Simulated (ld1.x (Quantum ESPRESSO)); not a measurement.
LDA (PZ) PAW dataset for platinum, scalar-relativistic all-electron reference.

ld1.x (Quantum ESPRESSO) 7.5 was run on this input:

```
&input
   title='Pt', zed=78., rel=1, dft='PZ', iswitch=3,
   config='[Xe] 4f14 5d9 6s0 6p0',
   nld=3, rlderiv=2.35, eminld=-10.0, emaxld=5.0, deld=0.04
 /
 &inputp
   pseudotype=3, lpaw=.true., tm=.true., lloc=-1, rcloc=1.50,
   nlcc=.true., new_core_ps=.true., rcore=1.00,
   which_augfun='GAUSS', rmatch_augfun=1.05,
   file_pseudopw='Pt.UPF', file_wfcaegen='ae.wfc', file_wfcncgen='nc.wfc', file_beta='beta', file_chi='chi', file_wfcusgen='us.wfc'
 /
6
5S  1  0   2.00   0.00  1.35  1.70  0.0
6S  2  0   0.00   0.00  1.35  1.70  0.0
5P  2  1   6.00   0.00  1.60  2.15  0.0
6P  3  1   0.00   0.00  1.60  2.15  0.0
5D  3  2   9.00   0.00  1.50  1.85  0.0
5D  3  2   0.00   1.35  1.50  1.85  0.0
 &test
   configts(1)='5s2 5p6 5d9 6s0 6p0'
 /
```

Command:

```bash
ld1.x < Pt.in > Pt.out
```

Output (shortened: banner, matrices, multipoles, cross overlaps and the repeated all-electron block are left out):

```
Program LD1 v.7.5
     --------------------------- All-electron run ----------------------------

     Pt
     scalar relativistic calculation

     atomic number is 78.00
     dft =PZ   lsd =0 sic =0 latt =0  beta=0.20 tr2=1.0E-14
     Exchange-correlation= PZ
                           (   1   1   0   0   0   0   0)
     mesh =1277 r(mesh) =  98.81913 a.u. xmin = -7.00 dx = 0.01250
     1 Ry =  13.60569312 eV, c = 137.03599908

     n l     nl                  e(Ry)          e(Ha)          e(eV)
     1 0     1S 1( 2.00)     -5761.1153     -2880.5577    -78383.9672
     2 0     2S 1( 2.00)     -1012.6663      -506.3331    -13778.0268
     2 1     2P 1( 6.00)      -877.9630      -438.9815    -11945.2947
     3 0     3S 1( 2.00)      -238.3069      -119.1534     -3242.3303
     3 1     3P 1( 6.00)      -199.0895       -99.5448     -2708.7512
     4 0     4S 1( 2.00)       -51.6377       -25.8189      -702.5669
     4 1     4P 1( 6.00)       -38.7737       -19.3869      -527.5433
     3 2     3D 1(10.00)      -156.5129       -78.2564     -2129.4659
     5 0     5S 1( 2.00)        -8.1216        -4.0608      -110.5001
     5 1     5P 1( 6.00)        -4.7498        -2.3749       -64.6246
     4 2     4D 1(10.00)       -23.1555       -11.5778      -315.0467
     4 3     4F 1(14.00)        -5.7897        -2.8949       -78.7730
     5 2     5D 1( 9.00)        -1.0726        -0.5363       -14.5941
     6 0     6S 1( 0.00)        -0.9746        -0.4873       -13.2597
     6 1     6P 1( 0.00)        -0.5026        -0.2513        -6.8378

     final scf error:  6.8E-15 reached in  32 iterations

     Etot =  -36805.784909 Ry,  -18402.892454 Ha, -500768.214621 eV

     Ekin =   41048.683705 Ry,   20524.341852 Ha,  558495.793590 eV
     Encl =  -91443.440499 Ry,  -45721.720249 Ha,-1244151.389537 eV
     Eh   =   14276.417471 Ry,    7138.208736 Ha,  194240.555012 eV
     Exc  =    -687.445586 Ry,    -343.722793 Ha,   -9353.173685 eV

     normalization and overlap integrals

     s(1S/1S) =  1.000000  <r> =   0.0172  <r2> =    0.0004  r(max) =   0.0106
     s(2S/2S) =  1.000000  <r> =   0.0724  <r2> =    0.0062  r(max) =   0.0612
     s(2P/2P) =  1.000000  <r> =   0.0652  <r2> =    0.0052  r(max) =   0.0507
     s(3S/3S) =  1.000000  <r> =   0.1872  <r2> =    0.0401  r(max) =   0.1726
     s(3P/3P) =  1.000000  <r> =   0.1883  <r2> =    0.0411  r(max) =   0.1726
     s(4S/4S) =  1.000000  <r> =   0.4153  <r2> =    0.1947  r(max) =   0.3890
     s(4P/4P) =  1.000000  <r> =   0.4422  <r2> =    0.2223  r(max) =   0.4089
     s(3D/3D) =  1.000000  <r> =   0.1705  <r2> =    0.0340  r(max) =   0.1396
     s(5S/5S) =  1.000000  <r> =   0.9516  <r2> =    1.0170  r(max) =   0.8657
     s(5P/5P) =  1.000000  <r> =   1.1041  <r2> =    1.3813  r(max) =   0.9810
     s(4D/4D) =  1.000000  <r> =   0.4685  <r2> =    0.2538  r(max) =   0.4193
     s(4F/4F) =  1.000000  <r> =   0.5162  <r2> =    0.3248  r(max) =   0.3842
     s(5D/5D) =  1.000000  <r> =   1.6474  <r2> =    3.2388  r(max) =   1.2596
     s(6S/6S) =  1.000000  <r> =   2.6791  <r2> =    8.1183  r(max) =   2.2951
     s(6P/6P) =  1.000000  <r> =   3.6218  <r2> =   14.9549  r(max) =   3.0216

     ------------------------ End of All-electron run ------------------------

     --------------------- Generating PAW atomic setup --------------------

      Generating local potential from pseudized AE potential:
      Matching radius rcloc =   1.5000

      Local pseudo, rcloc= 1.482 Estimated cut-off energy=    11.30 Ry

      Computing core charge for nlcc:

       r > 1.01 : true rho core
      Core charge pseudized with two Bessel functions
      Integrated core pseudo-charge :  13.04
      Wfc-us  5S rcutus= 1.679  Estimated cut-off energy=    20.21 Ry
      Wfc-us  6S rcutus= 1.679  Estimated cut-off energy=    41.00 Ry
      Wfc-us  5P rcutus= 2.156  Estimated cut-off energy=    19.18 Ry
      Wfc-us  6P rcutus= 2.156  Estimated cut-off energy=    14.61 Ry
      Wfc-us  5D rcutus= 1.856  Estimated cut-off energy=    33.60 Ry
      Wfc-us  5D rcutus= 1.856  Estimated cut-off energy=    53.36 Ry

     Required augmentation: GAUSS   radius:    1.050000
     Message from routine us2paw:
     GAUSS augmentation functions are ususally harder than BESSEL; use BESSEL instead unless you have discontinuity in local potential

     Estimated PAW energy = -895.137888 Ryd

     ------------------- End of pseudopotential generation -------------------

     Computing logarithmic derivative in   2.33862
     Computing logarithmic derivative in   2.33862
     Computing the partial wave expansion
     R is outside the sphere for l=    0 j= 0.00
     R is outside the sphere for l=    0 j= 0.00
     R is outside the sphere for l=    1 j= 0.00
     R is outside the sphere for l=    1 j= 0.00
     R is outside the sphere for l=    2 j= 0.00
     R is outside the sphere for l=    2 j= 0.00

     ---------------------- Testing the pseudopotential ----------------------

     Pt
     scalar relativistic calculation

     atomic number is 78.00   valence charge is 18.00
     dft = SLA  PZ   NOGX NOGC   lsd =0 sic =0 latt =0  beta=0.20 tr2=1.0E-14
     mesh =1277 r(mesh) =  98.81913 xmin = -7.00 dx = 0.01250

     n l     nl             e AE (Ry)        e PS (Ry)    De AE-PS (Ry)
     1 0     5S   1( 2.00)       -8.12161       -8.12161        0.00000
     2 1     5P   1( 6.00)       -4.74982       -4.74983        0.00000
     3 2     5D   1( 9.00)       -1.07265       -1.07265        0.00001
     2 0     6S   1( 0.00)       -0.97457       -0.97457        0.00000
     3 1     6P   1( 0.00)       -0.50257       -0.50257       -0.00000

     eps = 1.4E-15  iter =  4

     Etot =  -36805.784909 Ry,  -18402.892454 Ha, -500768.214621 eV
     Etotps =  -895.137902 Ry,    -447.568951 Ha,  -12178.971596 eV

     Ekin =     414.645706 Ry,     207.322853 Ha,    5641.542225 eV
     Encl =    -815.167229 Ry,    -407.583615 Ha,  -11090.915164 eV
     Ehrt =     192.829202 Ry,      96.414601 Ha,    2623.574942 eV
     Ecxc =    -687.445580 Ry,    -343.722790 Ha,   -9353.173599 eV
     (Ecc =     -34.803916 Ry,     -17.401958 Ha,    -473.531405 eV)

     ---------------------- End of pseudopotential test ----------------------
```

Generation and configuration tests took about 3.2 s on one core of a shared server CPU.

Transferability test of the new file with ld1.x, input:

```
&input
   title='Pt', zed=78., rel=1, dft='PZ', iswitch=2,
   config='[Xe] 4f14 5d9 6s0 6p0'
 /
 &test
   file_pseudo='Pt.UPF', nconf=10,
   configts(1)='5s2 5p6 5d9 6s0 6p0',
   configts(2)='5s2 5p6 5d9 6s1 6p0',
   configts(3)='5s2 5p6 5d8 6s0 6p0',
   configts(4)='5s2 5p6 5d7 6s0 6p0',
   configts(5)='5s1 5p6 5d9 6s1 6p0',
   configts(6)='5s2 5p6 5d9 6s0.5 6p0',
   configts(7)='5s2 5p6 5d8 6s1 6p0',
   configts(8)='5s2 5p6 5d8 6s1 6p1',
   configts(9)='5s2 5p6 5d9 6s0 6p0', lsdts(9)=1,
   configts(10)='5s2 5p6 5d9 6s1 6p0', lsdts(10)=1
 /
```

```bash
ld1.x < Pt.test.in > Pt.test.out
```

Pseudopotential blocks of its output, shortened (energy terms left out; the distinct warnings before each block abridged to one line each):

```
     ---------------------- Testing the pseudopotential ----------------------

     n l     nl             e AE (Ry)        e PS (Ry)    De AE-PS (Ry)
     1 0     5S   1( 2.00)       -8.12161       -8.12161        0.00000
     2 1     5P   1( 6.00)       -4.74982       -4.74983        0.00000
     3 2     5D   1( 9.00)       -1.07265       -1.07265        0.00001
     2 0     6S   1( 0.00)       -0.97457       -0.97457        0.00000
     3 1     6P   1( 0.00)       -0.50257       -0.50257       -0.00000

     eps = 1.4E-15  iter =  4

     Etot =  -36805.784909 Ry,  -18402.892454 Ha, -500768.214620 eV
     Etotps =  -895.137902 Ry,    -447.568951 Ha,  -12178.971596 eV

     ---------------------- End of pseudopotential test ----------------------

          ---------------------- Testing the pseudopotential ----------------------

     n l     nl             e AE (Ry)        e PS (Ry)    De AE-PS (Ry)
     1 0     5S   1( 2.00)       -7.51187       -7.51214        0.00026
     2 1     5P   1( 6.00)       -4.13701       -4.13723        0.00022
     3 2     5D   1( 9.00)       -0.46871       -0.46871       -0.00000
     2 0     6S   1( 1.00)       -0.43875       -0.43872       -0.00003
     3 1     6P   1( 0.00)       -0.07068       -0.07068        0.00000

     eps = 6.6E-15  iter = 16

     Etot =  -36806.486437 Ry,  -18403.243218 Ha, -500777.759391 eV
     Etotps =  -895.839663 Ry,    -447.919832 Ha,  -12188.519545 eV
     dEtot_ae =      -0.701528 Ry
     dEtot_ps =      -0.701761 Ry,   Delta E=       0.000234 Ry

     ---------------------- End of pseudopotential test ----------------------

          ---------------------- Testing the pseudopotential ----------------------

     n l     nl             e AE (Ry)        e PS (Ry)    De AE-PS (Ry)
     1 0     5S   1( 2.00)       -9.05517       -9.05599        0.00082
     2 1     5P   1( 6.00)       -5.67088       -5.67180        0.00092
     3 2     5D   1( 8.00)       -1.92369       -1.92387        0.00018
     2 0     6S   1( 0.00)       -1.65652       -1.65655        0.00003
     3 1     6P   1( 0.00)       -1.06976       -1.06998        0.00022

     eps = 1.2E-15  iter = 10

     Etot =  -36804.295898 Ry,  -18402.147949 Ha, -500747.955591 eV
     Etotps =  -893.648624 Ry,    -446.824312 Ha,  -12158.708943 eV
     dEtot_ae =       1.489011 Ry
     dEtot_ps =       1.489278 Ry,   Delta E=      -0.000266 Ry

     ---------------------- End of pseudopotential test ----------------------

          ---------------------- Testing the pseudopotential ----------------------

     n l     nl             e AE (Ry)        e PS (Ry)    De AE-PS (Ry)
     1 0     5S   1( 2.00)      -10.10229      -10.10524        0.00295
     2 1     5P   1( 6.00)       -6.69909       -6.70213        0.00303
     3 2     5D   1( 7.00)       -2.87088       -2.87167        0.00080
     2 0     6S   1( 0.00)       -2.40866       -2.40887        0.00021
     3 1     6P   1( 0.00)       -1.71590       -1.71748        0.00158

     eps = 3.0E-15  iter = 12

     Etot =  -36801.906334 Ry,  -18400.953167 Ha, -500715.443922 eV
     Etotps =  -891.258118 Ry,    -445.629059 Ha,  -12126.184446 eV
     dEtot_ae =       3.878575 Ry
     dEtot_ps =       3.879784 Ry,   Delta E=      -0.001209 Ry

     ---------------------- End of pseudopotential test ----------------------

          Warning: n=2, l=1 expected 0 nodes, found 1
     ---------------------- Testing the pseudopotential ----------------------

     n l     nl             e AE (Ry)        e PS (Ry)    De AE-PS (Ry)
     1 0     5S   1( 1.00)       -8.54048       -8.54899        0.00851  !
     2 1     5P   1( 6.00)       -5.11664       -5.12518        0.00854  !
     3 2     5D   1( 9.00)       -1.31107       -1.31198        0.00092
     2 0     6S   1( 1.00)       -1.06671       -1.06655       -0.00016
     3 1     6P   1( 0.00)       -0.55639       -0.55613       -0.00026

     eps = 9.2E-15  iter = 15

     Etot =  -36798.481491 Ry,  -18399.240745 Ha, -500668.846558 eV
     Etotps =  -887.824492 Ry,    -443.912246 Ha,  -12079.467581 eV
     dEtot_ae =       7.303418 Ry
     dEtot_ps =       7.313410 Ry,   Delta E=      -0.009992 Ry

     ---------------------- End of pseudopotential test ----------------------

          ---------------------- Testing the pseudopotential ----------------------

     n l     nl             e AE (Ry)        e PS (Ry)    De AE-PS (Ry)
     1 0     5S   1( 2.00)       -7.80565       -7.80577        0.00012
     2 1     5P   1( 6.00)       -4.43242       -4.43253        0.00011
     3 2     5D   1( 9.00)       -0.76077       -0.76077        0.00000
     2 0     6S   1( 0.50)       -0.69934       -0.69932       -0.00001
     3 1     6P   1( 0.00)       -0.27628       -0.27627       -0.00001

     eps = 2.2E-15  iter = 16

     Etot =  -36806.202707 Ry,  -18403.101354 Ha, -500773.899056 eV
     Etotps =  -895.555849 Ry,    -447.777925 Ha,  -12184.658056 eV
     dEtot_ae =      -0.417798 Ry
     dEtot_ps =      -0.417947 Ry,   Delta E=       0.000149 Ry

     ---------------------- End of pseudopotential test ----------------------

          ---------------------- Testing the pseudopotential ----------------------

     n l     nl             e AE (Ry)        e PS (Ry)    De AE-PS (Ry)
     1 0     5S   1( 2.00)       -8.34479       -8.34557        0.00078
     2 1     5P   1( 6.00)       -4.96016       -4.96086        0.00071
     3 2     5D   1( 8.00)       -1.23185       -1.23196        0.00010
     2 0     6S   1( 1.00)       -1.05342       -1.05341       -0.00001
     3 1     6P   1( 0.00)       -0.55295       -0.55293       -0.00002

     eps = 5.2E-15  iter = 14

     Etot =  -36805.647305 Ry,  -18402.823652 Ha, -500766.342423 eV
     Etotps =  -895.000489 Ry,    -447.500244 Ha,  -12177.101995 eV
     dEtot_ae =       0.137604 Ry
     dEtot_ps =       0.137413 Ry,   Delta E=       0.000191 Ry

     ---------------------- End of pseudopotential test ----------------------

          ---------------------- Testing the pseudopotential ----------------------

     n l     nl             e AE (Ry)        e PS (Ry)    De AE-PS (Ry)
     1 0     5S   1( 2.00)       -7.85598       -7.85692        0.00094
     2 1     5P   1( 6.00)       -4.47030       -4.47123        0.00093
     3 2     5D   1( 8.00)       -0.74462       -0.74473        0.00011
     2 0     6S   1( 1.00)       -0.60030       -0.60027       -0.00004
     3 1     6P   1( 1.00)       -0.16860       -0.16857       -0.00003

     eps = 9.5E-15  iter = 15

     Etot =  -36806.001663 Ry,  -18403.000832 Ha, -500771.163715 eV
     Etotps =  -895.354959 Ry,    -447.677480 Ha,  -12181.924815 eV
     dEtot_ae =      -0.216754 Ry
     dEtot_ps =      -0.217058 Ry,   Delta E=       0.000303 Ry

     ---------------------- End of pseudopotential test ----------------------

          ---------------------- Testing the pseudopotential ----------------------

     n l     nl             e AE (Ry)        e PS (Ry)    De AE-PS (Ry)
     1 0     5S   1( 1.00)       -8.13581       -8.13575       -0.00006
     2 1     5P   1( 3.00)       -4.76699       -4.76678       -0.00021
     3 2     5D   1( 5.00)       -1.09071       -1.09066       -0.00005
     2 0     6S   1( 0.00)       -0.98513       -0.98513        0.00001
     3 1     6P   1( 0.00)       -0.50811       -0.50811       -0.00000
     1 0     5S   2( 1.00)       -8.10552       -8.10564        0.00012
     2 1     5P   2( 3.00)       -4.73072       -4.73093        0.00022
     3 2     5D   2( 4.00)       -1.05283       -1.05291        0.00008
     2 0     6S   2( 0.00)       -0.96301       -0.96301       -0.00000
     3 1     6P   2( 0.00)       -0.49648       -0.49648        0.00000

     eps = 8.2E-15  iter =  7

     Etot =  -36805.794377 Ry,  -18402.897189 Ha, -500768.343446 eV
     Etotps =  -895.147339 Ry,    -447.573669 Ha,  -12179.099989 eV
     dEtot_ae =      -0.009469 Ry
     dEtot_ps =      -0.009437 Ry,   Delta E=      -0.000032 Ry

     ---------------------- End of pseudopotential test ----------------------

          ---------------------- Testing the pseudopotential ----------------------

     n l     nl             e AE (Ry)        e PS (Ry)    De AE-PS (Ry)
     1 0     5S   1( 1.00)       -7.52353       -7.52373        0.00020
     2 1     5P   1( 3.00)       -4.15239       -4.15244        0.00004
     3 2     5D   1( 5.00)       -0.49148       -0.49143       -0.00005
     2 0     6S   1( 1.00)       -0.46294       -0.46291       -0.00003
     3 1     6P   1( 0.00)       -0.08409       -0.08409        0.00000
     1 0     5S   2( 1.00)       -7.49192       -7.49231        0.00039
     2 1     5P   2( 3.00)       -4.11315       -4.11361        0.00045
     3 2     5D   2( 4.00)       -0.43680       -0.43688        0.00007
     2 0     6S   2( 0.00)       -0.40531       -0.40529       -0.00003
     3 1     6P   2( 0.00)       -0.05135       -0.05135        0.00000

     eps = 4.6E-15  iter = 11

     Etot =  -36806.514310 Ry,  -18403.257155 Ha, -500778.138627 eV
     Etotps =  -895.867525 Ry,    -447.933762 Ha,  -12188.898618 eV
     dEtot_ae =      -0.729401 Ry
     dEtot_ps =      -0.729623 Ry,   Delta E=       0.000222 Ry

     ---------------------- End of pseudopotential test ----------------------
```
